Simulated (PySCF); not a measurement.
Order these species by their calculated properties.

Each SMILES stands for a single optimised conformer of the isolated species, non-relativistic unless stated; the electronic structure was computed with PySCF and density fitting.

Dipoles, sizes and rotational constants follow the conformer. The torsions of the flexible species, by atom-mapped SMILES:
- `[CH3:1][n:2]1[cH:3][cH:4][cH:5][c:6]1[O:7][SiH3:8]`: C5–C6–O7–Si8 -1°
- `[CH2:1]=[CH:2][N:3]([CH2:4][CH3:5])[NH:6][SiH3:7]`: C1–C2–N3–C4 -157°, C2–N3–C4–C5 74°, C2–N3–N6–Si7 97°
- `[CH3:1][CH2:2][C@@H:3]([F:4])[S:5](=[O:6])(=[O:7])[Cl:8]`: C1–C2–C3–F4 179°, C2–C3–S5–O6 -45°
- `[CH3:1][CH2:2][Si@@H:3]([SH:4])[S:5][CH3:6]`: C1–C2–Si3–S4 55°, C2–Si3–S5–C6 60°, H–S4–Si3–C2 135°
- `[CH3:1][N:2]([CH3:3])[C@@H:4]1[CH2:5][CH2:6][SiH2:7]1`: C1–N2–C4–C5 168°
- `[CH2:1]=[CH:2][C:3]#[C:4][Si@H:5]([CH3:6])[PH2:7]`: H–P7–Si5–C4 45°, H–P7–Si5–C4 -48°
- `[CH3:1][C@H:2]1[CH2:3][CH2:4][Si:5]1([NH2:6])[NH2:7]`: H–N6–Si5–C4 90°, H–N6–Si5–C4 -45°, H–N7–Si5–C4 179°, H–N7–Si5–C4 44°

(1) Rank by HOMO energy, lowest first (wB97X-D/def2-SVPD at GFN2-xTB geometries).
A. `[SiH3]NN(CC)C=C`
B. `[SiH2]1CC[C@H]1N(C)C`
C. `Cn1cccc1O[SiH3]`
D. `CC[Si@@H](S)SC`
E. `CC[C@@H](F)S(=O)(=O)Cl`

(2) Give the two extremes of that set in hartree.

(3) Rank by static isotropic polarisability, lowest first (wB97X-D/def2-SVPD at GFN2-xTB geometries).
A. `CN(C)[C@@H]1CC[SiH2]1`
B. `CC[Si@@H](S)SC`
C. `C=CC#C[Si@@H](P)C`
D. `F[C@@H](S(Cl)(=O)=O)CC`

(4) Give the two extremes of that set as polarisability volumes in Å³.

(5) Rank by electronic spatial extent ⟨r²⟩ about the centre of nuclear charge, highest first (wB97X-D/def2-SVPD at GFN2-xTB geometries).
A. `C(C)[C@@H](F)S(Cl)(=O)=O`
B. `C=CN(CC)N[SiH3]`
C. `[Si@H](SC)(CC)S`
D. `C(#CC=C)[Si@H](C)P`

(6) By how much do the two ends of that ranking differ?

(7) Rank by smallest rotational constant, highest first (GFN2-xTB).
A. `C=CC#C[Si@H](C)P`
B. `CN(C)[C@@H]1CC[SiH2]1`
C. `CC[C@@H](F)S(=O)(=O)Cl`
D. `CC[Si@@H](S)SC`
E. `C[C@H]1CC[Si]1(N)N`
F. `C#CCF`
G. `C(C)N(N[SiH3])C=C`

(8) By how much do the two ends of that ranking differ?

(9) Rank by lowest triplet excitation (Tamm–Dancoff), lowest first (TDA wB97X-D/def2-SVPD at GFN2-xTB geometries).
A. `N([SiH3])N(CC)C=C`
B. `CC[Si@@H](S)SC`
C. `[SiH2]1[C@H](N(C)C)CC1`
D. `Cn1cccc1O[SiH3]`

(10) Rank by HOMO–LUMO gap, lowest first (wB97X-D/def2-SVPD at GFN2-xTB geometries).
A. `N(N[SiH3])(CC)C=C`
B. `C=CC#C[Si@H](C)P`
C. `S([Si@H](S)CC)C`
D. `CN(C)[C@@H]1CC[SiH2]1`

(11) Give the two extremes of that set in kcal/mol.

Answers

(1) E (-11.12 eV), D (-8.72 eV), B (-7.94 eV), A (-7.62 eV), C (-7.39 eV).

(2) `CC[C@@H](F)S(=O)(=O)Cl`: -0.409 Eh; `Cn1cccc1O[SiH3]`: -0.272 Eh.

(3) D (78.2 au), A (94.0 au), B (104.7 au), C (119.6 au).

(4) `CC[C@@H](F)S(=O)(=O)Cl`: 11.58 Å³; `C=CC#C[Si@H](C)P`: 17.72 Å³.

(5) D (1778 bohr²), C (1381 bohr²), A (1254 bohr²), B (1152 bohr²).

(6) By 626 bohr², between `C=CC#C[Si@H](C)P` and `C=CN(CC)N[SiH3]`.

(7) F (4.269 GHz), E (1.548 GHz), B (1.188 GHz), G (1.111 GHz), C (0.962 GHz), D (0.858 GHz), A (0.638 GHz).

(8) By 3.631 GHz, between `C#CCF` and `C=CC#C[Si@H](C)P`.

(9) A (4.15 eV), D (4.42 eV), B (5.28 eV), C (5.60 eV).

(10) B (9.22 eV), A (9.58 eV), D (9.81 eV), C (10.20 eV).

(11) `C=CC#C[Si@H](C)P`: 213 kcal/mol; `CC[Si@@H](S)SC`: 235 kcal/mol.

The pairwise dispersion term of wB97X-D wasn't added to the energies; at a given geometry it leaves orbitals and properties as they are.

Run times: 8 timed runs behind this (inputs of 7 to 20 atoms) needed 9.2 s to 1.9 min of wall time each (median 62 s), on one thread of various Arm Neoverse and Intel Xeon processors (where recorded). Some hosts were shared with other jobs.
